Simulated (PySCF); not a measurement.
Molecule: `CCCCBr`, C$_{4}$H$_{9}$Br.

Molfile (atoms numbered from 1):
```
C4H9Br
     RDKit          3D

 14 13  0  0  0  0  0  0  0  0999 V2000
   -1.9673   -0.1211   -0.2903 C   0  0  0  0  0  0  0  0  0  0  0  0
   -0.6680    0.2735    0.3939 C   0  0  0  0  0  0  0  0  0  0  0  0
    0.5682   -0.2178   -0.3533 C   0  0  0  0  0  0  0  0  0  0  0  0
    1.8466    0.1328    0.3739 C   0  0  0  0  0  0  0  0  0  0  0  0
    3.4288   -0.4634   -0.5904 Br  0  0  0  0  0  0  0  0  0  0  0  0
   -2.0737   -1.2157   -0.3445 H   0  0  0  0  0  0  0  0  0  0  0  0
   -2.0082    0.2648   -1.3214 H   0  0  0  0  0  0  0  0  0  0  0  0
   -2.8423    0.2729    0.2480 H   0  0  0  0  0  0  0  0  0  0  0  0
   -0.6554   -0.1249    1.4239 H   0  0  0  0  0  0  0  0  0  0  0  0
   -0.6196    1.3720    0.4958 H   0  0  0  0  0  0  0  0  0  0  0  0
    0.5149   -1.3109   -0.4909 H   0  0  0  0  0  0  0  0  0  0  0  0
    0.5931    0.2193   -1.3656 H   0  0  0  0  0  0  0  0  0  0  0  0
    1.9626    1.2171    0.5015 H   0  0  0  0  0  0  0  0  0  0  0  0
    1.9011   -0.3424    1.3627 H   0  0  0  0  0  0  0  0  0  0  0  0
  1  2  1  0
  2  3  1  0
  3  4  1  0
  4  5  1  0
  1  6  1  0
  1  7  1  0
  1  8  1  0
  2  9  1  0
  2 10  1  0
  3 11  1  0
  3 12  1  0
  4 13  1  0
  4 14  1  0
M  END
```

Geometry PBE0-D3(BJ)/def2-SVP throughout; GIAO in PySCF 2.14.0 with density-fitted response routines, gas phase, one conformer, non-relativistic; equivalent atoms averaged; functional PBE0.

(1) How do the shifts δ (against TMS, HBr at the same level) depend on the basis set? (ppm; last column core-seconds on shared hosts with different chips, so compare them loosely)

(2) Which nucleus moves most, in ppm?

(3) Taking the largest basis, cc-pVTZ (289 functions), as the yardstick, rank the others by their worst heavy-atom deviation.

Results:

(1) 
| basis set | functions | C4 | C3 | C2 | C1 | Br5 | H13/H14 | H11/H12 | H6/H7/H8 | H9/H10 | core-s |
| --- | --- | --- | --- | --- | --- | --- | --- | --- | --- | --- | --- |
| STO-3G | 47 | 36.3 | 30.0 | 26.3 | 20.1 | 129.2 | 1.33 | 0.95 | 0.74 | 0.67 | 4.1 |
| pcSseg-0 | 79 | 39.9 | 38.2 | 24.4 | 17.6 | 217.9 | 2.62 | 1.34 | 1.11 | 1.06 | 6.8 |
| 6-31G | 81 | 38.1 | 37.7 | 23.9 | 16.0 | 152.5 | 2.94 | 1.73 | 1.12 | 1.35 | 7.8 |
| 6-31G* | 106 | 39.6 | 36.9 | 23.4 | 15.4 | 173.5 | 3.06 | 1.76 | 1.01 | 1.28 | 9.9 |
| cc-pVDZ | 128 | 42.6 | 40.1 | 26.6 | 16.5 | 234.2 | 2.97 | 1.52 | 0.92 | 1.11 | 14 |
| def2-SVP | 133 | 40.1 | 37.4 | 24.1 | 15.3 | 243.3 | 2.86 | 1.43 | 0.87 | 1.02 | 12 |
| pcSseg-1 | 154 | 42.3 | 40.2 | 25.6 | 16.1 | 270.6 | 3.11 | 1.53 | 1.04 | 1.09 | 17 |
| aug-cc-pVDZ | 209 | 42.7 | 39.9 | 26.0 | 15.3 | 232.8 | 3.18 | 1.74 | 1.04 | 1.28 | 29 |
| def2-TZVP | 226 | 43.1 | 41.3 | 26.6 | 16.0 | 247.9 | 3.14 | 1.68 | 0.96 | 1.23 | 29 |
| cc-pVTZ | 289 | 42.6 | 40.8 | 26.2 | 15.8 | 252.6 | 3.15 | 1.67 | 0.97 | 1.22 | 50 |

(2) Br5 (bromine bonded to C): from 129.2 ppm with STO-3G to 270.6 ppm with pcSseg-1. The smallest spread is 0.38 ppm, at H6/H7/H8. Proton shifts span only some 12 ppm, so a few tenths of a ppm matter as much there as several ppm in carbon.

(3) def2-TZVP 4.7 ppm (226 functions), def2-SVP 9.3 ppm (133 functions), pcSseg-1 18.1 ppm (154 functions), cc-pVDZ 18.4 ppm (128 functions), aug-cc-pVDZ 19.8 ppm (209 functions), pcSseg-0 34.7 ppm (79 functions), 6-31G* 79.0 ppm (106 functions), 6-31G 100.0 ppm (81 functions), STO-3G 123.3 ppm (47 functions).

Relativistic effects, spin–orbit coupling among them, are left out; they matter for Br and for the light atoms bonded to it.

A small basis that lands close on one nucleus may do so by chance; judge by the trend and by all nuclei.

Hardware for the timed runs behind this: one thread of Arm Neoverse V1 or Arm Neoverse V2. The machines were shared with other jobs.
